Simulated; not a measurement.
A set of 12 reactions (isomerisation), with CCSD(T)/CBS values in kJ/mol:

| reaction | ΔE |
| --- | --- |
| `C#[C][AlH][CH2]C` → `C#[C][Al]([CH3])[CH3]` | -63.5 |
| `CCC#N` → `CC1C=N1` | 184.9 |
| `O[SiH2][GeH2][OH]` → `[OH][GeH]([OH])[SiH3]` | 37.5 |
| `CCC#N` → `NC1C=C1` | 241.6 |
| `OCCOCCO` → `COC(OC)OC` | 22.4 |
| `CSCS[SiH3]` → `C[SiH](S)CS` | -97.1 |
| `FC1=CC(F)(F)C1F` → `F/C=C(/F)C=C(F)F` | 11.9 |
| `[SiH3]C1=CN1` → `C1=C[SiH2]N1` | -261.2 |
| `C[SiH2][GaH][Cl]` → `ClC[SiH2][GaH2]` | 200.2 |
| `CC(N)([SiH3])S` → `CN[SiH](C)S` | -197.9 |
| `CCC#N` → `C1=NCC1` | 137.3 |
| `CO[SiH]N`• → `C[SiH]([NH])O`• | -25.6 |

Calculated with an electronic-structure code (gas phase, PBE0-D4/def2-TZVP geometries, no zero-point term in ΔE). CBS: MP2 limit from def2 TZ/QZ plus the TZ coupled-cluster correction, frozen cores. DFT in def2-TZVPP. B3LYP here is the variant with VWN-RPA as its local correlation; programs differ in this. No spin–orbit coupling; open shells (•) take unrestricted orbitals. For Ga, Ge outer-core shells are correlated without core-valence functions, which leaves a few kJ/mol of doubt a bond. Scalar relativity is left out up to krypton. Each species was taken in one conformer, which may not be the lowest. Close contacts that the SMILES don't draw, and that count in the energies: Ga···Cl 2.76 Å in `ClC[SiH2][GaH2]`.

Question: Give the mean, mean absolute and largest difference (level minus CCSD(T)/CBS, kJ/mol) for: PBE-D4, r2SCAN-D4, PBE0-D4, B3LYP-D4, ωB97X-V, B2PLYP, r2SCAN, PBE0, B3LYP, CCSD/def2-TZVPP, HF/def2-QZVPP, MP2/def2-QZVPP, SCS-MP2/def2-QZVPP, HF/CBS(def2). (An estimate is asked.)

Answer: The calculation gave: 
| level | mean | mean absolute | largest |
| --- | --- | --- | --- |
| PBE-D4 | -4.9 | 11.7 | -22.2 |
| r2SCAN-D4 | -6.0 | 6.5 | -18.8 |
| PBE0-D4 | -5.2 | 6.9 | -20.6 |
| B3LYP-D4 | -1.4 | 5.2 | -26.4 |
| ωB97X-V | -2.5 | 4.6 | -11.1 |
| B2PLYP | 1.0 | 6.1 | -16.9 |
| r2SCAN | -5.9 | 6.5 | -19.0 |
| PBE0 | -5.0 | 6.6 | -19.9 |
| B3LYP | -0.9 | 6.6 | -28.7 |
| CCSD/def2-TZVPP | 1.1 | 4.8 | 13.5 |
| HF/def2-QZVPP | 3.4 | 18.0 | 32.7 |
| MP2/def2-QZVPP | 2.8 | 4.3 | 14.7 |
| SCS-MP2/def2-QZVPP | 4.4 | 4.8 | 13.7 |
| HF/CBS(def2) | 3.3 | 18.0 | 32.5 |

The largest T1 diagnostic in the set is 0.014, for `CO[SiH]N`• (customary mark 0.045).

CCSD(T)/CBS is a level of theory with its own doubt, and the functionals carry their triple-zeta basis error, so these figures describe this set and don't rank the functionals.

Wall times of runs on species here (9 to 17 atoms): PBE-D4/def2-TZVPP single point (22 runs), 1.4 to 12 s each on 2 to 8 threads, plus one NVIDIA H100 GPU for 2 of the runs; r2SCAN-D4/def2-TZVPP single point (22 runs), 2.4 to 15 s each on 2 to 8 threads, plus one NVIDIA H100 GPU for 2 of the runs; MP2/def2-QZVPP single point (22 runs), 7 to 45 s each on 2 to 8 threads, plus one NVIDIA H100 GPU for 3 of the runs; CCSD(T)/def2-TZVPP single point (22 runs), 11 s to 14 min each on 2 to 8 threads, plus one NVIDIA H100 GPU for 3 of the runs. They ran on various AMD EPYC, Arm Neoverse and Intel Xeon processors (where recorded). Some hosts and some GPUs were shared, and the program was a development build.
